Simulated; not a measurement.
Values are calculated unless marked as measured or tabulated.
Es XCIX, 1 electrons, occupied as 1s1. Code: a radial shooting solver on a logarithmic mesh with Libxc functionals. Model: Dirac Kohn-Sham, relativistic LDA (MacDonald-Vosko exchange, VWN5 correlation), spin-unpolarised, spherical densities, finite nucleus; Fermi nuclear charge, rms radius 5.85 fm (estimated from 0.836 A^(1/3) + 0.57 fm).

Unscreened Slater integrals over Kohn-Sham orbitals (cm^-1). Large and small components are both included. Empty in this configuration: 2s1/2.

integral,value
"F0(1s1/2,1s1/2)",1.7472e+07
"F0(1s1/2,2s1/2)",6207200
"G0(1s1/2,2s1/2)",898290
"F0(2s1/2,2s1/2)",4176300

Run time: the calculation behind this needed 0.03 s on one thread (processor not recorded).
